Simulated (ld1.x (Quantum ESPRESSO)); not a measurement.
# What one change does to a pseudopotential (Np (Z = 93), TM)

neptunium, norm-conserving Troullier–Martins (Kleinman–Bylander form), made with ld1.x (Quantum ESPRESSO) 7.5 (LDA (PZ), scalar-relativistic). Core [Xe] 4f14 5d10, reference 5f4 6s2 6p6 6d1 7s0 7p0 (charge +2). Waves: 6p (bound): rc 2.95 bohr; 6d (bound): rc 3.05 bohr; 5f (bound): rc 1.40 bohr; 6s (bound): rc 2.50 bohr. Local part: the s channel. Core correction: Bessel-smoothed model core inside 1.40 bohr.

Change: wave 6s (bound): rc 2.50 bohr becomes 6s (bound): rc 2.96 bohr.

Cutoffs: the cutoffs (Ry, on a coarse ladder) from which the occupation-weighted sum of valence levels, in a spherical-Bessel basis at the reference potential, stays within 10 and 1 mRy of its value at 400 Ry; they do not see the model core or the augmentation charge, which bear on the density cutoff. Errors are all-electron minus pseudo energies relative to the spin-unpolarised reference configuration.

Q: How do hardness, ghosts and transferability respond?

A: The potential gets neither clearly harder nor softer (110 Ry and 140 Ry → 110 Ry and 140 Ry); a bound ghost appears in s, which as a rule spoils a file; the number of tests that count goes from 8 to 6; of the 6 tests that both files solve, the error grows in 4 and shrinks in 1 by more than 15 % and 0.3 meV (median size 294.6 → 351.7 meV).

```tsv
quantity	base	changed
cutoff, loose	110 Ry	110 Ry
cutoff, tight	140 Ry	140 Ry
loose cutoff by channel (10 mRy a level)	p 10 Ry, d 8 Ry, f 100 Ry, s 15 Ry	p 10 Ry, d 8 Ry, f 100 Ry, s 6 Ry
bound ghosts	none	s (extra level of the local part)
tests counted (converged, no solver errors)	8 of 9	6 of 9
error for 5f4 6s2 6p6 6d1 7s1 7p0, meV [ΔE -12.56 eV]	+3080	-5517
error for 5f4 6s2 6p6 6d0 7s0 7p0, meV [ΔE 18.58 eV]	-11	-5.9
error for 5f3 6s2 6p6 6d0 7s0 7p0, meV [ΔE 53.02 eV]	+312	+419
error for 5f4 6s2 6p6 6d2 7s0 7p0, meV [ΔE -10.85 eV]	+2.5	+7.1
error for 5f4 6s1 6p6 6d1 7s2 7p0, meV [ΔE 35.67 eV]	+7635	-13194
error for 5f4 6s2 6p6 6d1 7s0 7p0 (spin-polarised), meV [ΔE -2.44 eV]	+277	+284
s: phases at 3.32 bohr within 0.05 rad from the reference energy up to (Ry; the scan ends near 5)	-2.3	-2.7
p: phases at 3.32 bohr within 0.05 rad from the reference energy up to (Ry; the scan ends near 5)	-1.2	-1.4
d: phases at 3.32 bohr within 0.05 rad from the reference energy up to (Ry; the scan ends near 5)	0.7	0.4
f: phases at 3.32 bohr within 0.05 rad from the reference energy up to (Ry; the scan ends near 5)	-0.3	-0.7
```

Base: Tests not counted: 5f4 6s2 6p6 6d1 7s2 7p0 (solver errors, printed error -1615 eV). These tests converged, but a pseudo level misses the all-electron one widely, so the file describes the atom poorly there or has found another state: 5f4 6s2 6p6 6d1 7s1 7p0: 7s by 2.3 eV; 5f4 6s2 6p6 6d0 7s0 7p0: empty 7s by 5.0 eV; 5f3 6s2 6p6 6d0 7s0 7p0: empty 7s by 7.1 eV; 5f4 6s2 6p6 6d2 7s0 7p0: empty 7s by 2.7 eV; 5f4 6s1 6p6 6d1 7s2 7p0: 5f by 3.2 eV. Changed file: Tests not counted: 5f4 6s2 6p6 6d1 7s2 7p0 (solver errors, printed error -1619 eV); 5f4 6s2 6p6 6d1 7s0 7p2 (solver errors, printed error +836 meV); 5f4 6s2 6p6 6d1 7s2 7p0 (spin-polarised) (solver errors, printed error -1627 eV). These tests converged, but a pseudo level misses the all-electron one widely, so the file describes the atom poorly there or has found another state: 5f4 6s2 6p6 6d1 7s1 7p0: 7s by 4.2 eV; 5f4 6s2 6p6 6d0 7s0 7p0: empty 7s by 6.7 eV; 5f3 6s2 6p6 6d0 7s0 7p0: empty 7s by 9.3 eV; 5f4 6s2 6p6 6d2 7s0 7p0: empty 7s by 5.2 eV; 5f4 6s1 6p6 6d1 7s2 7p0: 6s by 4.6 eV. A true bound ghost makes a file unfit for plane-wave use even where its test errors are small: the radial tests pick states by their node count and pass the ghost by. Where a test does run into it, the solver fails or the error is huge.

The phases are scanned on a grid, which can step over a narrow ghost, so a range of agreement may be shorter than given.

Cost: of two timed runs behind this, the shorter took 4.6 s of wall time and the longer 6.8 s, on one thread (processor not recorded).
